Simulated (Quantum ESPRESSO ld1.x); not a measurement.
Problem. The table gives one normalised radial function P(r) = r R(r) (large component) of Cf3+ in [Rn] 5f8 7f1 (r in bohr). Method: Dirac Kohn-Sham, PBEsol, spin-unpolarised, spherical densities, point nucleus; open shells fill j = l - 1/2 first; computed with ld1.x of Quantum ESPRESSO 7.5.

r,P
0.0006058,0.0000
0.001011,0.0000
0.001687,0.0000
0.002815,0.0000
0.004734,0.0000
0.007899,0.0000
0.01318,0.0001
0.02199,0.0006
0.0367,0.0030
0.06124,0.0127
0.1022,0.0408
0.1705,0.0811
0.2845,0.0620
0.4747,-0.0690
0.7922,-0.1485
1.322,-0.0125
2.206,0.2368
3.68,0.2422
6.141,-0.2771
10.25,-0.3198
17.1,-0.0178

Which n and l does it have? It may be an empty orbital.

Solution. n = 7, l = 3: the number of nodes gives n - l - 1 = 3, the rise at small r points to l (for j = l - 1/2 the large component starts as r^gamma with gamma = sqrt(l^2 - (Z/c)^2) = 2.91 and the r^(l+1) term takes over further out; the orbital of l - 1 with the same j starts with the same power, but with a larger coefficient, and does not steepen), and the extent must fit the shell. The curve is that of 7f5/2; the two j differ most near the nucleus, where j = l - 1/2 has the larger amplitude, and in heavy atoms j = l - 1/2 is also the more compact. 7f5/2: eigenvalue -7.865 eV, 3 radial nodes at r = 0.375, 1.36, 4.84 bohr, <r> = 7.69 bohr, 90 % of the charge inside 10.8 bohr.

The run behind this took 2.5 s on one thread (processor not recorded).
